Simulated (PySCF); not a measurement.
PySCF was given this input:
```python
from pyscf import gto, scf, dft, solvent

mol = gto.M(
    atom='''
B     0.239148    0.067041    0.748077
Cl   -0.284888   -0.608704    2.236696
F     1.279961    0.881375    0.815379
C    -0.464985   -0.248140   -0.633559
C     0.177712    0.437153   -1.846959
C    -0.554387    0.094103   -3.137971
H    -1.519213    0.041371   -0.582397
H    -0.478809   -1.328993   -0.803601
H     0.168111    1.517839   -1.696534
H     1.221006    0.126951   -1.924202
H    -0.537770   -0.979289   -3.313459
H    -0.083723    0.587088   -3.984838
H    -1.591942    0.416735   -3.086667
''',
    basis='6-31g',
    charge=0,
    spin=0,
    verbose=4,
)

mf = dft.RKS(mol)
mf.xc = 'm062x'
mf = mf.PCM()
mf.with_solvent.method = 'IEF-PCM'
mf.with_solvent.eps = 78.3553
mf.with_solvent.r_probe = 0.5
mf.kernel()
```

Task: What does this run give for the total energy, number of basis functions, dipole moment, HOMO energy, Mulliken (on the basis functions themselves) charges in atom order?

Result: 
| Item | Value |
|---|---|
| total energy | -703.3174 Eh |
| number of basis functions | 72 |
| dipole moment | 2.29 D |
| HOMO energy | -10.11 eV |
| Mulliken (on the basis functions themselves) charges in atom order | B1 0.44, Cl2 -0.08, F3 -0.30, C4 -0.48, C5 -0.29, C6 -0.45, H7 0.19, H8 0.19, H9 0.16, H10 0.16, H11 0.15, H12 0.15, H13 0.15 |
